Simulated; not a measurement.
Reaction (cleavage of the Si–B bond): `CB[SiH2]Cl` + `[NH2][GeH2][Cl]` → `Cl[SiH2][NH][GeH2][Cl]` + `BC`

Gas-phase electronic energies from the program, PBE0-D4/def2-TZVP geometries. CCSD(T)/CBS adds triple-zeta CCSD(T) − MP2 to the extrapolated MP2 energy (def2 sets, frozen cores). This one scheme is used for every species. Functionals use def2-TZVPP. B3LYP here is the variant with VWN-RPA as its local correlation; programs differ in this. For Ge outer-core shells are correlated without core-valence functions, which leaves a few kJ/mol of doubt a bond. Scalar relativity is left out up to krypton. One conformer a species, not always the lowest.

```csv
level,ΔE (kJ/mol),difference from CCSD(T)/CBS
PBE-D4,-67.0,20.5
ωB97X-V,-83.1,4.4
PBE,-63.7,23.8
r2SCAN,-78.3,9.2
PBE0,-71.4,16.1
B3LYP,-79.4,8.1
HF/def2-TZVPP,-97.2,-9.7
MP2/def2-TZVPP,-96.0,-8.5
SCS-MP2/def2-TZVPP,-95.6,-8.1
CCSD/def2-TZVPP,-88.0,-0.5
CCSD(T)/def2-TZVPP,-87.3,0.2
HF/def2-QZVPP,-98.6,-11.1
MP2/def2-QZVPP,-96.6,-9.1
SCS-MP2/def2-QZVPP,-96.0,-8.5
HF/CBS(def2),-98.8,-11.3
MP2/CBS(def2),-96.2,-8.7
CCSD(T)/CBS,-87.5,0
```

Largest T1 diagnostic among the species: 0.010.

From PBE to PBE0 (25 % exact exchange), in def2-TZVPP and without D4, ΔE moves by −7.7 kJ/mol. The D4 term adds −5.4 kJ/mol with B3LYP and −3.1 kJ/mol with PBE0; it sums over pairs of atoms, weighted by their polarisabilities, and B3LYP, whose exchange is more repulsive, gets the larger term.

CCSD(T)/CBS has its own doubt, a few kJ/mol and more with outer-core shells, so smaller differences from it don't rank the levels.

Wall-clock times of runs on species here (7 to 10 atoms): PBE-D4/def2-TZVPP single point (4 runs), 1.5 to 4.4 s each on 2 threads, plus one NVIDIA H100 GPU for one of the runs; PBE0-D4/def2-TZVP vibrational analysis (3 runs), 38 s to 3 min each on 2 threads. They ran on AMD EPYC 7R13 or Arm Neoverse V1 (where recorded). Some hosts and some GPUs were shared, so the times are rough. The program was a development build.
